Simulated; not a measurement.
`[CH3][GaH][CH2]S` + `NB(F)S` → `CNB(F)S` + `S[CH2][GaH2]`  (substitution at a C–Ga bond)

Isolated molecules relaxed with PBE0-D4/def2-TZVP; ΔE leaves out vibrations. CCSD(T)/CBS adds triple-zeta CCSD(T) − MP2 to the extrapolated MP2 energy (def2 sets, frozen cores). This one scheme is used for every species. DFT in def2-TZVPP. For Ga outer-core shells are correlated without core-valence functions, which leaves a few kJ/mol of doubt a bond. Scalar relativity is left out up to krypton. One conformer a species, not always the lowest. Close contacts that the SMILES don't draw, and that count in the energies: S···Ga 2.67 Å in `[CH3][GaH][CH2]S`; Ga···S 2.62 Å in `S[CH2][GaH2]`.

CCSD(T)/CBS gives +69.1 kJ/mol.

(1) Another level gave +62.9 kJ/mol. Which?
A. HF/def2-TZVPP
B. PBE0/def2-TZVPP
C. MP2/def2-TZVPP
D. CCSD(T)/def2-TZVPP

Largest T1 diagnostic among the species: 0.013.

## Answers

(1) B. PBE0 62.9, CCSD(T)/def2-TZVPP 67.2, MP2/def2-TZVPP 73.1, HF/def2-TZVPP 57.8 kJ/mol.

In def2-TZVPP, CCSD(T) changes the Hartree–Fock value by +9.4 kJ/mol (the triples alone add +0.5 kJ/mol) and MP2 changes it by +15.3 kJ/mol.

CCSD(T)/CBS has its own doubt, a few kJ/mol and more with outer-core shells, so smaller differences from it don't rank the levels.

Wall-clock times of runs on species here (7 to 11 atoms): PBE0-D4/def2-TZVPP single point (4 runs), 1.9 to 3.7 s each; PBE0-D4/def2-TZVP vibrational analysis (2 runs), 93 s to 2.6 min each. They ran on 2 to 4 threads of various AMD EPYC, Arm Neoverse and Intel Xeon processors (where recorded). Some hosts were shared, and the program was a development build.
